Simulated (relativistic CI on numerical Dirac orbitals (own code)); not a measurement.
Slater and spin-orbit integrals, Bh⁴³⁺

Calculated at this level of theory: Dirac-Coulomb-Breit CI, separate exchange-only KLI orbitals for each configuration, a model potential for QED, unscaled Slater integrals (own radial code, finite nucleus).

Slater integrals F^k, G^k are unscaled and averaged over j, outside the closed core [Kr] 4d10; ζ comes from projecting the Hamiltonian with its Breit term on Σ l·s of the shell.

- 4f14.5s2.5p2: F^2(5p,5p) = 205440, ζ(5p) = 1.0671e+06 cm⁻¹; <r>(5p) = 0.5027, <r^2>(5p) = 0.2837 (bohr units).
- 4f14.5s.5p3: F^2(5p,5p) = 205480, G^1(5s,5p) = 257880, ζ(5p) = 1.0642e+06 cm⁻¹; <r>(5s) = 0.4612, <r^2>(5s) = 0.2376, <r>(5p) = 0.5026, <r^2>(5p) = 0.2836 (bohr units).
- 4f14.5s2.5p.5d: ζ(5p) = 1.0685e+06, F^2(5p,5d) = 195830, G^1(5p,5d) = 241280, G^3(5p,5d) = 154660, ζ(5d) = 110950 cm⁻¹; <r>(5p) = 0.5027, <r^2>(5p) = 0.2837, <r>(5d) = 0.5385, <r^2>(5d) = 0.3267 (bohr units).

Averages of the first 10 configurations, taken without configuration mixing, which lowers the lowest level and can move excited configurations by several eV; other configurations of the list can lie among them:

```
 Configuration  Parity  States  Average energy above the lowest level (eV)
  4f14.5s2.5p2    even      15                                       263.7
   4f14.5s.5p3     odd      40                                       498.1
4f14.5s2.5p.5d     odd      60                                       508.1
      4f14.5p4    even      15                                       741.5
  4f14.5s2.5d2    even      45                                       755.2
4f14.5s2.5p.5f    even      84                                       717.3
4f14.5s.5p2.5d    even     300                                       738.8
4f14.5s2.5p.5g     odd     108                                       902.4
  4f14.5s2.5f2    even      91                                      1171.5
4f14.5s.5p2.5f     odd     420                                       948.4
```

Cost: the calculation behind this needed 2.2 s on one thread (processor not recorded).
